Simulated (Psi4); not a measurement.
Psi4 was given this input:
```
memory 2 GB

molecule {
0 1
  C     1.42745564   -0.35252996    0.80410118
  Se    0.01857231    0.17766848   -0.43947715
  C    -1.49174355   -0.26246801    0.71714532
  H     1.32047632   -1.40944573    1.03668694
  H     2.38153568   -0.17314924    0.31701118
  H     1.35160354    0.24752203    1.70786870
  H    -1.46408325   -1.32353763    0.95374167
  H    -2.40230747   -0.02556005    0.17451211
  H    -1.43295603    0.33343014    1.62492343
}

set basis def2-sv(p)

energy('scf')
print_variables()
```

**Question.** Predict the number of basis functions from Psi4 with HF/def2-SV(P).

**Answer.** 72

**Question.** Predict the nuclear repulsion energy from HF/def2-SV(P).

**Answer.** 186.3433 Eh

**Question.** Give the total energy at the level HF/def2-SV(P).

**Answer.** -2478.691622 Ha
